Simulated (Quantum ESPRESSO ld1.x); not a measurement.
Input (ld1.x (Quantum ESPRESSO 7.5)):

```
 &input
    zed=94.0,
    iswitch=1,
    rel=2,
    dft='REVPBE',
    config='[Rn] 5f4',
    rel_dist='average',
    verbosity='high',
    lsmall=.true.,
    prefix='ld1',
    max_out_wfc=37,
    file_charge='ld1.rho',
 /
```

Command: `OMP_NUM_THREADS=1 ld1.x < ld1.in > ld1.out`

Output:

```
     Program LD1 v.7.5 starts

     --------------------------- All-electron run ----------------------------

     dirac relativistic calculation

     atomic number is 94.00
     dft =REVPBE   lsd =0 sic =0 latt =0  beta=0.20 tr2=1.0E-14
     Exchange-correlation= REVPBE
                           (   1   4   4   4   0   0   0)
     mesh =2145 r(mesh) = 100.35413 a.u. xmin = -8.00 dx = 0.00800
     1 Ry =  13.60569312 eV, c = 137.03599908

     n l j   nl                  e(Ry)          e(Ha)          e(eV)
     Spin orbit split results
     1 0 0.5 1S 1( 2.00)   -8977.801119571   -4488.900559785-122149.2069522
     2 0 0.5 2S 1( 2.00)   -1692.884159834    -846.442079917 -23032.8623715
     2 1 0.5 2P 1( 2.00)   -1632.947187767    -816.473593884 -22217.3783228
     2 1 1.5 2P 1( 4.00)   -1319.491962442    -659.745981221 -17952.6027192
     3 0 0.5 3S 1( 2.00)    -432.617842516    -216.308921258  -5886.0656048
     3 1 0.5 3P 1( 2.00)    -405.507067621    -202.753533810  -5517.2047213
     3 1 1.5 3P 1( 4.00)    -332.863209732    -166.431604866  -4528.8346835
     4 0 0.5 4S 1( 2.00)    -113.939644930     -56.969822465  -1550.2278435
     4 1 0.5 4P 1( 2.00)    -101.671035187     -50.835517594  -1383.3049043
     4 1 1.5 4P 1( 4.00)     -82.523948018     -41.261974009  -1122.7955120
     3 2 1.5 3D 1( 4.00)    -290.568736644    -145.284368322  -3953.3890619
     3 2 2.5 3D 1( 6.00)    -276.022498672    -138.011249336  -3755.4774120
     5 0 0.5 5S 1( 2.00)     -27.921144056     -13.960572028   -379.8865177
     5 1 0.5 5P 1( 2.00)     -23.085832647     -11.542916323   -314.0987545
     5 1 1.5 5P 1( 4.00)     -18.425941083      -9.212970541   -250.6976999
     4 2 1.5 4D 1( 4.00)     -63.181464722     -31.590732361   -859.6276201
     4 2 2.5 4D 1( 6.00)     -59.687245004     -29.843622502   -812.0863389
     6 0 0.5 6S 1( 2.00)      -6.554941650      -3.277470825    -89.1845245
     5 2 1.5 5D 1( 4.00)     -11.365638004      -5.682819002   -154.6373828
     5 2 2.5 5D 1( 6.00)     -10.667385685      -5.333692843   -145.1371761
     4 3 2.5 4F 1( 6.00)     -34.245656115     -17.122828057   -465.9358879
     4 3 3.5 4F 1( 8.00)     -33.317821787     -16.658910894   -453.3120588
     6 1 0.5 6P 1( 2.00)      -5.091694457      -2.545847229    -69.2760323
     6 1 1.5 6P 1( 4.00)      -4.251295375      -2.125647688    -57.8418202
     5 3 2.5 5F 1( 1.71)      -3.194335992      -1.597167996    -43.4611552
     5 3 3.5 5F 1( 2.29)      -3.103239176      -1.551619588    -42.2217199
     Averaged results
     1 0     1S 1( 2.00)   -8977.801119571   -4488.900559785-122149.2069522
     2 0     2S 1( 2.00)   -1692.884159834    -846.442079917 -23032.8623715
     2 1     2P 1( 6.00)   -1423.977037551    -711.988518775 -19374.1945871
     3 0     3S 1( 2.00)    -432.617842516    -216.308921258  -5886.0656048
     3 1     3P 1( 6.00)    -357.077829028    -178.538914514  -4858.2913628
     4 0     4S 1( 2.00)    -113.939644930     -56.969822465  -1550.2278435
     4 1     4P 1( 6.00)     -88.906310408     -44.453155204  -1209.6319761
     3 2     3D 1(10.00)    -281.840993861    -140.920496930  -3834.6420719
     5 0     5S 1( 2.00)     -27.921144056     -13.960572028   -379.8865177
     5 1     5P 1( 6.00)     -19.979238271      -9.989619135   -271.8313847
     4 2     4D 1(10.00)     -61.084932892     -30.542466446   -831.1028514
     6 0     6S 1( 2.00)      -6.554941650      -3.277470825    -89.1845245
     5 2     5D 1(10.00)     -10.946686613      -5.473343306   -148.9372588
     4 3     4F 1(14.00)     -33.715465070     -16.857732535   -458.7222712
     6 1     6P 1( 6.00)      -4.531428402      -2.265714201    -61.6532243
     5 3     5F 1( 4.00)      -3.142280669      -1.571140334    -42.7529065

     final scf error:  8.7E-15 reached in  35 iterations

     Etot =  -59379.675987 Ry,  -29689.837993 Ha, -807901.649220 eV

     Ekin =   73800.311207 Ry,   36900.155603 Ha, 1004104.386657 eV
     Encl = -153977.155988 Ry,  -76988.577994 Ha,-2094965.932324 eV
     Eh   =   21792.330605 Ry,   10896.165302 Ha,  296499.762641 eV
     Exc  =    -995.161810 Ry,    -497.580905 Ha,  -13539.866195 eV

     normalization and overlap integrals

     s(1S/1S) =  1.000000  <r> =   0.0132  <r2> =    0.0002  r(max) =   0.0078
     LC norm =  0.86562382 + SC norm =  0.13437618 =  1.00000000
     s(1S/2S) = -0.000000
     s(1S/3S) = -0.000000
     s(1S/4S) =  0.000000
     s(1S/5S) =  0.000000
     s(1S/6S) =  0.000000
     s(2S/2S) =  1.000000  <r> =   0.0546  <r2> =    0.0036  r(max) =   0.0467
     LC norm =  0.96821102 + SC norm =  0.03178898 =  1.00000000
     s(2S/3S) = -0.000000
     s(2S/4S) = -0.000000
     s(2S/5S) =  0.000000
     s(2S/6S) =  0.000000
     s(2P/2P) =  1.000000  <r> =   0.0441  <r2> =    0.0025  r(max) =   0.0339
     LC norm =  0.96810627 + SC norm =  0.03189373 =  1.00000000
     s(2P/3P) =  0.000000
     s(2P/4P) =  0.000000
     s(2P/5P) =  0.000000
     s(2P/6P) =  0.000000
     s(2P/2P) =  1.000000  <r> =   0.0546  <r2> =    0.0036  r(max) =   0.0425
     LC norm =  0.97329195 + SC norm =  0.02670805 =  1.00000000
     s(2P/3P) =  0.000000
     s(2P/4P) =  0.000000
     s(2P/5P) =  0.000000
     s(2P/6P) =  0.000000
     s(3S/3S) =  1.000000  <r> =   0.1424  <r2> =    0.0234  r(max) =   0.1322
     LC norm =  0.98905714 + SC norm =  0.01094286 =  1.00000000
     s(3S/4S) =  0.000000
     s(3S/5S) =  0.000000
     s(3S/6S) =  0.000000
     s(3P/3P) =  1.000000  <r> =   0.1336  <r2> =    0.0210  r(max) =   0.1230
     LC norm =  0.98911110 + SC norm =  0.01088890 =  1.00000000
     s(3P/4P) =  0.000000
     s(3P/5P) =  0.000000
     s(3P/6P) =  0.000000
     s(3P/3P) =  1.000000  <r> =   0.1525  <r2> =    0.0271  r(max) =   0.1410
     LC norm =  0.99063763 + SC norm =  0.00936237 =  1.00000000
     s(3P/4P) =  0.000000
     s(3P/5P) =  0.000000
     s(3P/6P) =  0.000000
     s(4S/4S) =  1.000000  <r> =   0.3089  <r2> =    0.1078  r(max) =   0.2943
     LC norm =  0.99599727 + SC norm =  0.00400273 =  1.00000000
     s(4S/5S) =  0.000000
     s(4S/6S) =  0.000000
     s(4P/4P) =  1.000000  <r> =   0.3069  <r2> =    0.1074  r(max) =   0.2896
     LC norm =  0.99610310 + SC norm =  0.00389690 =  1.00000000
     s(4P/5P) =  0.000000
     s(4P/6P) =  0.000000
     s(4P/4P) =  1.000000  <r> =   0.3439  <r2> =    0.1344  r(max) =   0.3265
     LC norm =  0.99668948 + SC norm =  0.00331052 =  1.00000000
     s(4P/5P) =  0.000000
     s(4P/6P) =  0.000000
     s(3D/3D) =  1.000000  <r> =   0.1313  <r2> =    0.0202  r(max) =   0.1083
     LC norm =  0.99074472 + SC norm =  0.00925528 =  1.00000000
     s(3D/4D) =  0.000000
     s(3D/5D) =  0.000000
     s(3D/3D) =  1.000000  <r> =   0.1369  <r2> =    0.0219  r(max) =   0.1127
     LC norm =  0.99112082 + SC norm =  0.00887918 =  1.00000000
     s(3D/4D) =  0.000000
     s(3D/5D) =  0.000000
     s(5S/5S) =  1.000000  <r> =   0.6393  <r2> =    0.4569  r(max) =   0.6094
     LC norm =  0.99868519 + SC norm =  0.00131481 =  1.00000000
     s(5S/6S) =  0.000000
     s(5P/5P) =  1.000000  <r> =   0.6633  <r2> =    0.4941  r(max) =   0.6242
     LC norm =  0.99878302 + SC norm =  0.00121698 =  1.00000000
     s(5P/6P) =  0.000000
     s(5P/5P) =  1.000000  <r> =   0.7420  <r2> =    0.6177  r(max) =   0.6982
     LC norm =  0.99898762 + SC norm =  0.00101238 =  1.00000000
     s(5P/6P) =  0.000000
     s(4D/4D) =  1.000000  <r> =   0.3398  <r2> =    0.1330  r(max) =   0.3137
     LC norm =  0.99690158 + SC norm =  0.00309842 =  1.00000000
     s(4D/5D) =  0.000000
     s(4D/4D) =  1.000000  <r> =   0.3507  <r2> =    0.1415  r(max) =   0.3239
     LC norm =  0.99704184 + SC norm =  0.00295816 =  1.00000000
     s(4D/5D) = -0.000000
     s(6S/6S) =  1.000000  <r> =   1.3810  <r2> =    2.1239  r(max) =   1.2824
     LC norm =  0.99966373 + SC norm =  0.00033627 =  1.00000000
     s(5D/5D) =  1.000000  <r> =   0.8237  <r2> =    0.7700  r(max) =   0.7503
     LC norm =  0.99918346 + SC norm =  0.00081654 =  1.00000000
     s(5D/5D) =  1.000000  <r> =   0.8509  <r2> =    0.8216  r(max) =   0.7747
     LC norm =  0.99922808 + SC norm =  0.00077192 =  1.00000000
     s(4F/4F) =  1.000000  <r> =   0.3379  <r2> =    0.1334  r(max) =   0.2738
     LC norm =  0.99738343 + SC norm =  0.00261657 =  1.00000000
     s(4F/5F) =  0.000000
     s(4F/4F) =  1.000000  <r> =   0.3432  <r2> =    0.1376  r(max) =   0.2782
     LC norm =  0.99744102 + SC norm =  0.00255898 =  1.00000000
     s(4F/5F) = -0.000000
     s(6P/6P) =  1.000000  <r> =   1.5191  <r2> =    2.5788  r(max) =   1.3892
     LC norm =  0.99972305 + SC norm =  0.00027695 =  1.00000000
     s(6P/6P) =  1.000000  <r> =   1.7177  <r2> =    3.2933  r(max) =   1.5663
     LC norm =  0.99978139 + SC norm =  0.00021861 =  1.00000000
     s(5F/5F) =  1.000000  <r> =   1.2164  <r2> =    1.7599  r(max) =   0.9615
     LC norm =  0.99960476 + SC norm =  0.00039524 =  1.00000000
     s(5F/5F) =  1.000000  <r> =   1.2422  <r2> =    1.8362  r(max) =   0.9770
     LC norm =  0.99961960 + SC norm =  0.00038040 =  1.00000000

     LC charge = 89.20962697 + SC charge =  0.79037303 = 90.00000000

     ------------------------ End of All-electron run ------------------------
```

Run on one thread of a shared host, so times are rough (Intel(R) Xeon(R) Processor @ 2.60GHz): 0.98 s of CPU time, 1 s wall, 35 iterations on 2145 mesh points.
